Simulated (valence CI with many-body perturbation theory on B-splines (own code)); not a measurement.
Ts CIV: E2, M1, M2 decay

Calculated by relativistic CI+MBPT: four valence electrons over a frozen Dirac-Fock core [Ne], radial functions for each j: 11 s, 11 p, 9 d, 7 f, 5 g, 2 h, 1 i, with the one-electron correlation potential Σ1, the two-electron term Σ2, the three-electron term Σ3, Breit, model QED; selected CI, second order for the rest (own B-spline code, finite nucleus).

The last digits are not significant, and no measured levels were compared; by estimate large intervals hold to a few tenths of a per cent, small ones and those within an open d or f shell to about a per cent. The start configuration was taken from a lighter ion of the sequence.

Lines 1 to 39 of 39 in falling wavelength, among levels below 698.97 Ry, chosen from the decays that carry over 1 % of a level's rate. Wavelengths and rates use the calculated energies. Electric multipoles are in the length gauge, E1 and E2 with the static RPA response of the core. S is in atomic units (e²a₀⁴ for E2 and M2, e²a₀⁶ for E3), for M1 in squared Bohr magnetons. Weak lines are less certain than strong ones. Lines between different terms over intervals too small for the method are left out, as are lines whose strength nearly cancels. The highest levels of a list are the least certain.

Levels are named by their leading jj configuration (3d3/2^4 stands for four electrons in 3d with j = 3/2), which in mixed levels can hold well under half, so a name can repeat and another be missing. Letters in brackets count levels of one name in rising energy.

```
λ vac (nm)                           Upper                       Lower  Type   A (s⁻¹)  S (a.u.)
     1.882      (3s 3p1/2 3p3/2 3d5/2) J=5  (3s 3p1/2 3p3/2 3d3/2) J=4    M1  1.65e+09  4.47e+00
    0.3266  (3s 3p1/2 3p3/2 3d5/2) J=4 [a]      (3s 3p1/2^2 3d5/2) J=3    M1  2.27e+11  2.65e+00
    0.3245  (3s 3p1/2 3p3/2 3d5/2) J=3 [a]      (3s 3p1/2^2 3d5/2) J=2    M1  9.71e+10  8.61e-01
    0.3244  (3s 3p1/2 3p3/2 3d3/2) J=3 [a]      (3s 3p1/2^2 3d3/2) J=2    M1  1.17e+11  1.04e+00
    0.3242  (3s 3p1/2 3p3/2 3d3/2) J=0 [a]      (3s 3p1/2^2 3d3/2) J=1    M1  2.30e+11  2.91e-01
    0.3239  (3s 3p1/2 3p3/2 3d3/2) J=1 [a]      (3s 3p1/2^2 3d3/2) J=1    M1  2.20e+11  8.32e-01
    0.3234      (3s 3p1/2 3p3/2 3d5/2) J=5      (3s 3p1/2^2 3d5/2) J=3    E2  5.17e+10  1.79e-04
    0.3223  (3s 3p1/2 3p3/2 3d5/2) J=1 [a]      (3s 3p1/2^2 3d5/2) J=2    M1  2.07e+11  7.70e-01
    0.3220  (3s 3p1/2 3p3/2 3d5/2) J=3 [a]      (3s 3p1/2^2 3d5/2) J=3    M1  1.54e+11  1.33e+00
    0.3218      (3s 3p1/2 3p3/2 3d3/2) J=4      (3s 3p1/2^2 3d3/2) J=2    E2  5.69e+10  1.58e-04
    0.3216          (3s^2 3p3/2 3d5/2) J=4      (3s^2 3p1/2 3d5/2) J=3    M1  2.14e+11  2.37e+00
    0.3216          (3s^2 3p3/2 3d5/2) J=4      (3s^2 3p1/2 3d5/2) J=3    E2  2.14e+10  5.92e-05
    0.3211          (3s^2 3p3/2 3d5/2) J=4      (3s^2 3p1/2 3d5/2) J=2    E2  4.05e+10  1.11e-04
    0.3207          (3s^2 3p1/2 3p3/2) J=1          (3s^2 3p1/2^2) J=0    M1  2.82e+11  1.04e+00
    0.3199          (3s^2 3p3/2 3d5/2) J=2      (3s^2 3p1/2 3d5/2) J=3    E2  5.25e+10  7.85e-05
    0.3199          (3s^2 3p3/2 3d5/2) J=2      (3s^2 3p1/2 3d5/2) J=3    M1  4.73e+10  2.87e-01
    0.3196          (3s^2 3p1/2 3p3/2) J=2          (3s^2 3p1/2^2) J=0    E2  5.25e+10  7.82e-05
    0.3194          (3s^2 3p3/2 3d5/2) J=2      (3s^2 3p1/2 3d5/2) J=2    M1  1.66e+11  1.00e+00
    0.3188              (3s^2 3p3/2^2) J=2      (3s^2 3p1/2 3p3/2) J=2    M1  2.14e+11  1.28e+00
    0.3188              (3s^2 3p3/2^2) J=2      (3s^2 3p1/2 3p3/2) J=2    E2  9.21e+10  1.36e-04
    0.3178              (3s^2 3p3/2^2) J=2      (3s^2 3p1/2 3p3/2) J=1    M1  2.14e+11  1.27e+00
    0.3178              (3s^2 3p3/2^2) J=2      (3s^2 3p1/2 3p3/2) J=1    E2  3.96e+10  5.73e-05
    0.3173          (3s^2 3p3/2 3d5/2) J=3      (3s^2 3p1/2 3d5/2) J=3    M1  1.17e+11  9.74e-01
    0.3169          (3s^2 3p3/2 3d5/2) J=3      (3s^2 3p1/2 3d5/2) J=2    M1  9.41e+10  7.77e-01
    0.3158              (3s^2 3p3/2^2) J=0      (3s^2 3p1/2 3p3/2) J=2    E2  1.35e+11  3.79e-05
    0.3156          (3s^2 3p3/2 3d5/2) J=1      (3s^2 3p1/2 3d5/2) J=3    E2  6.47e+10  5.42e-05
    0.3151          (3s^2 3p3/2 3d5/2) J=1      (3s^2 3p1/2 3d5/2) J=2    M1  2.16e+11  7.51e-01
    0.3148              (3s^2 3p3/2^2) J=0      (3s^2 3p1/2 3p3/2) J=1    M1  4.38e+11  5.06e-01
    0.2980      (3s 3p1/2 3p3/2 3d5/2) J=5      (3s^2 3p1/2 3d5/2) J=3    M2  2.40e+09  5.53e-06
    0.2954          (3s 3p1/2^2 3p3/2) J=2          (3s^2 3p1/2^2) J=0    M2  2.49e+09  2.50e-06
    0.2701      (3s 3p1/2 3p3/2 3d3/2) J=4      (3s^2 3p1/2 3p3/2) J=2    E2  9.38e+10  1.08e-04
    0.2686          (3s 3p1/2^2 3d3/2) J=2          (3s^2 3p1/2^2) J=0    E2  1.16e+11  7.26e-05
    0.2680           (3p1/2^2 3d3/2^2) J=2      (3s 3p1/2^2 3d3/2) J=2    E2  2.13e+11  1.32e-04
    0.2652           (3p1/2^2 3d3/2^2) J=0      (3s 3p1/2^2 3d3/2) J=2    E2  3.33e+11  3.89e-05
    0.2349  (3s 3p1/2 3p3/2 3d5/2) J=3 [a]      (3s^2 3p1/2 3p3/2) J=1    E2  1.39e+11  6.21e-05
    0.2343  (3s 3p1/2 3p3/2 3d5/2) J=4 [b]      (3s^2 3p1/2 3p3/2) J=2    E2  2.72e+11  1.54e-04
    0.2338  (3s 3p1/2 3p3/2 3d5/2) J=1 [a]      (3s^2 3p1/2 3p3/2) J=1    E2  2.98e+11  5.57e-05
    0.2329          (3s 3p1/2^2 3d5/2) J=2          (3s^2 3p1/2^2) J=0    E2  3.98e+11  1.22e-04
    0.2320      (3s 3p1/2 3p3/2 3d5/2) J=0      (3s^2 3p1/2 3p3/2) J=2    E2  3.90e+11  2.34e-05
```

The run behind this took 3.1 min (wall time) on one thread of Arm Neoverse V2. The host was shared, so the time is rough.
